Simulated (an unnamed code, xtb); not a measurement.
Stretching the Te1–H2 bond in GeH4Te (SMILES [GeH3][TeH]) (multiplicity 1 held, fragments rigid). Energies count from the point at 1.663 Å.
Geometry at that point (charge 0, multiplicity 1):
```xyz
6

Te    -0.099     0.807     0.654
H      0.262     1.871    -0.571
Ge     0.136    -1.217    -0.932
H      1.560    -1.295    -1.503
H     -0.153    -2.451    -0.063
H     -0.883    -1.128    -2.079
```

```json
[
 {"level": "GFN2-xTB", "energy at R = 5.321 Å (eV)": "3.859", "cost": "-"},
 {"level": "R-HF/def2-SVP", "energy at R = 5.321 Å (eV)": "6.986", "cost": "-"},
 {"level": "U-HF/def2-SVP", "energy at R = 5.321 Å (eV)": "2.089", "cost": "-"},
 {"level": "R-MP2/def2-SVP", "energy at R = 5.321 Å (eV)": "3.356", "cost": "-"},
 {"level": "U-MP2/def2-SVP", "energy at R = 5.321 Å (eV)": "2.823", "cost": "-"},
 {"level": "U-SCS-MP2/def2-SVP", "energy at R = 5.321 Å (eV)": "2.883", "cost": "-"},
 {"level": "R-CCSD/def2-SVP", "energy at R = 5.321 Å (eV)": "3.339", "cost": "-"},
 {"level": "R-CCSD(T)/def2-SVP", "energy at R = 5.321 Å (eV)": "2.584", "cost": "-"},
 {"level": "U-CCSD(T)/def2-SVP", "energy at R = 5.321 Å (eV)": "2.934", "cost": "-"},
 {"level": "R-CCSDT/def2-SVP", "energy at R = 5.321 Å (eV)": "2.955", "cost": "-"},
 {"level": "CASSCF(2,2)/def2-SVP", "energy at R = 5.321 Å (eV)": "2.654", "cost": "-"},
 {"level": "FIC-NEVPT4(SD) on CASSCF(2,2)/def2-SVP", "energy at R = 5.321 Å (eV)": "2.915", "cost": "×1"},
 {"level": "FIC-MRCISD on CASSCF(2,2)/def2-SVP", "energy at R = 5.321 Å (eV)": "2.904", "cost": "-"},
 {"level": "FIC-MRCISD+Q on CASSCF(2,2)/def2-SVP", "energy at R = 5.321 Å (eV)": "2.935", "cost": "×1"}
]
```

The rows run from 2.089 (U-HF/def2-SVP) to 6.986 eV (R-HF/def2-SVP). In def2-SVP the value moves R-HF 6.986, R-MP2 3.356, R-CCSD 3.339, R-CCSD(T) 2.584, a shift of -4.401 from R-HF to R-CCSD(T). With the bond this far stretched, R-CCSD ends too high and R-CCSD(T) too low beside the correlated multireference rows (2.904 to 2.935 eV): this is a failure of these methods on a closed-shell reference, and neither value is the bond's true energy.

R- and RO- levels are restricted; in cc, def2 and unpolarised 6-31G sets they are followed outwards from rest. Unrestricted levels (U-) break spin symmetry where that is lower. Active spaces are followed from a long bond inwards. Levels need not reach the same state.

Correlated levels freeze the cores. Filled d and f shells under p-block atoms count as core.

Doubts at one or more of the structures used: a restricted determinant that unrestricted orbitals would lower (R-HF/def2-SVP, R-MP2/def2-SVP, R-CCSD/def2-SVP, R-CCSD(T)/def2-SVP, R-CCSDT/def2-SVP); a spin-contaminated determinant (U-HF/def2-SVP, U-MP2/def2-SVP, U-SCS-MP2/def2-SVP, U-CCSD(T)/def2-SVP); other coupled-cluster roots lie near (R-CCSD/def2-SVP, R-CCSD(T)/def2-SVP, R-CCSDT/def2-SVP).

The values were computed with the unnamed code with Gaussian orbitals; xtb for the GFN methods. Each number belongs to the level named beside it. In def2 rows elements past Kr take small-core potentials, without spin–orbit coupling. The GFN methods have no spin term and hold the electronic entropy of 300 K.

Costs are rough ratios of core time to FIC-NEVPT4(SD) on CASSCF(2,2)/def2-SVP (about 8 s over the structures, on one shared machine); a dash marks a level with no comparable run of its own.
